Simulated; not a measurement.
Ionisation ladder of zinc, from Zn to Zn21+. Each ion is in the ground configuration listed by NIST, and IE = E(next ion) - E(this ion). All-electron calculation, scalar-relativistic Kohn-Sham, r2SCAN, spin-polarised, spherical densities, finite nucleus; open shells are filled with parallel spins first; meta-GGA in the generalised Kohn-Sham scheme; Fermi nuclear charge, rms radius 3.9283 fm. Program: a radial shooting solver on a logarithmic mesh with Libxc functionals.

species  configuration  E (hartree)  IE, Delta-SCF (eV)  IE, NIST (eV)       kind  error (eV)
Zn       [Ar] 3d10 4s2  -1796.29857               9.411          9.394       exp.      +0.017
Zn+      [Ar] 3d10 4s1  -1795.95272              18.543         17.964       exp.      +0.578
Zn2+         [Ar] 3d10  -1795.27129              40.390         39.723       exp.      +0.666
Zn3+          [Ar] 3d9  -1793.78700              60.831          59.57       exp.      +1.258
Zn4+          [Ar] 3d8  -1791.55151              83.546             83  semi-emp.      +0.946
Zn5+          [Ar] 3d7  -1788.48124              108.19            108  semi-emp.        +0.2
Zn6+          [Ar] 3d6  -1784.50521              134.48            134  semi-emp.        +0.6
Zn7+          [Ar] 3d5  -1779.56320              174.61            174  semi-emp.        +0.7
Zn8+          [Ar] 3d4  -1773.14627              206.02            203  semi-emp.        +3.0
Zn9+          [Ar] 3d3  -1765.57518              238.93            238     theory        +0.9
Zn10+         [Ar] 3d2  -1756.79465              273.23          274.4  semi-emp.        -1.2
Zn11+         [Ar] 3d1  -1746.75365              308.77            311  semi-emp.        -2.0
Zn12+             [Ar]  -1735.40663              420.33            418  semi-emp.        +2.7
Zn13+     [Ne] 3s2 3p5  -1719.95989              454.85          453.4  semi-emp.        +1.5
Zn14+     [Ne] 3s2 3p4  -1703.24428              489.08            491  semi-emp.        -1.5
Zn15+     [Ne] 3s2 3p3  -1685.27086              539.61            540  semi-emp.        -0.4
Zn16+     [Ne] 3s2 3p2  -1665.44065              576.81            578  semi-emp.        -1.0
Zn17+     [Ne] 3s2 3p1  -1644.24337              613.64            613  semi-emp.        +0.3
Zn18+         [Ne] 3s2  -1621.69255              694.49            698  semi-emp.        -3.0
Zn19+         [Ne] 3s1  -1596.17067              737.14         737.37  semi-emp.        -0.2
Zn20+             [Ne]  -1569.08113              1859.6           1847  semi-emp.       +12.8
Zn21+     [He] 2s2 2p5  -1500.74283              1968.7           1961  semi-emp.        +7.7

Reference values: NIST Atomic Spectra Database (exp. = measured, semi-emp. = semi-empirical, theory = theoretical value adopted there). Errors are taken from the NIST values before rounding. The ionisation energy per charge of the ion left behind rises most, in proportion, at Zn20+ ([Ne]), from 36.857 to 88.551 eV. Against the entries that are not theoretical the mean signed error is +0.5 % and the largest +3.2 %. Open shells are spherical and high-spin; term and fine-structure splittings are not resolved.

Time and hardware: 23 timed runs behind this needed 0.06 to 0.17 s of wall time each (median 0.1 s), on one thread (processor not recorded).
